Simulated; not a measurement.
Lr4+, configuration [Rn] 5f13 (the NIST ground configuration).

All-electron calculation, Dirac Kohn-Sham, LDA (Slater exchange, Perdew-Wang correlation), spin-unpolarised, spherical densities, finite nucleus; open shells are shared between the two j in proportion to 2j + 1; Fermi nuclear charge, rms radius 5.95 fm (estimated from 0.836 A^(1/3) + 0.57 fm). Program: a radial shooting solver on a logarithmic mesh with Libxc functionals.

Energy parts (hartree):
part                        energy
total                  -37705.1193
kinetic                 49602.3486
electron-nucleus      -100398.3316
Hartree                 13665.4968
exchange-correlation     -574.6331

Orbitals (lengths in bohr, moments of r in powers of bohr; r(max) is where P^2 peaks):
| orbital | occ. | eigenvalue (hartree) | <r^2> | r(max) | small-component weight |
|---|---|---|---|---|---|
| 1s1/2 | 2 | -5629.526 | 0.0001873 | 0.006502 | 1.66e-01 |
| 2s1/2 | 2 | -1101.145 | 0.002703 | 0.04048 | 4.02e-02 |
| 2p1/2 | 2 | -1068.485 | 0.001801 | 0.02772 | 4.06e-02 |
| 2p3/2 | 4 | -817.7517 | 0.002953 | 0.03821 | 3.25e-02 |
| 3s1/2 | 2 | -288.7565 | 0.01762 | 0.1152 | 1.40e-02 |
| 3p1/2 | 2 | -273.2575 | 0.01558 | 0.1056 | 1.40e-02 |
| 3p3/2 | 4 | -213.8143 | 0.02158 | 0.1262 | 1.16e-02 |
| 3d3/2 | 4 | -189.3513 | 0.01595 | 0.09606 | 1.15e-02 |
| 3d5/2 | 6 | -178.2005 | 0.01751 | 0.1013 | 1.10e-02 |
| 4s1/2 | 2 | -79.33555 | 0.07995 | 0.2552 | 5.32e-03 |
| 4p1/2 | 2 | -72.00526 | 0.07841 | 0.2498 | 5.23e-03 |
| 4p3/2 | 4 | -55.64586 | 0.1037 | 0.2884 | 4.29e-03 |
| 4d3/2 | 4 | -44.07689 | 0.1001 | 0.2747 | 4.08e-03 |
| 4d5/2 | 6 | -41.22566 | 0.1076 | 0.2851 | 3.87e-03 |
| 4f5/2 | 6 | -25.96722 | 0.09574 | 0.2362 | 3.53e-03 |
| 4f7/2 | 8 | -25.16101 | 0.09916 | 0.2407 | 3.44e-03 |
| 5s1/2 | 2 | -19.82620 | 0.3211 | 0.5153 | 1.90e-03 |
| 5p1/2 | 2 | -16.72079 | 0.3392 | 0.5238 | 1.80e-03 |
| 5p3/2 | 4 | -12.34140 | 0.4491 | 0.5996 | 1.43e-03 |
| 5d3/2 | 4 | -7.79446 | 0.5332 | 0.6302 | 1.20e-03 |
| 5d5/2 | 6 | -7.15174 | 0.5772 | 0.6535 | 1.12e-03 |
| 5f5/2 | 5.57143 | -2.07659 | 1.057 | 0.7520 | 6.67e-04 |
| 5f7/2 | 7.42857 | -1.97345 | 1.120 | 0.7679 | 6.35e-04 |
| 6s1/2 | 2 | -4.14907 | 1.502 | 1.068 | 4.78e-04 |
| 6p1/2 | 2 | -3.17632 | 1.808 | 1.145 | 3.96e-04 |
| 6p3/2 | 4 | -2.43839 | 2.551 | 1.353 | 2.79e-04 |

The highest occupied level is 5f7/2 at -53.700 eV. The density falls to 0.001 e/bohr^3 at r = 3.09 bohr. The electron density at the nucleus is 1.567e+07 e/bohr^3. For comparison, the ionisation energy in NIST's Atomic Spectra Database is 56 eV (theoretical). In exact Kohn-Sham theory the highest level is minus the ionisation energy, but local and semilocal functionals leave it too shallow, through self-interaction and a potential that decays too fast; potentials with the right tail come closer.

Beside tabulated values, note that spin-unpolarised runs miss the spin-polarisation part of the exchange energy of open shells.

Time and hardware: the run behind this needed 0.21 s (wall time) on one thread (processor not recorded).
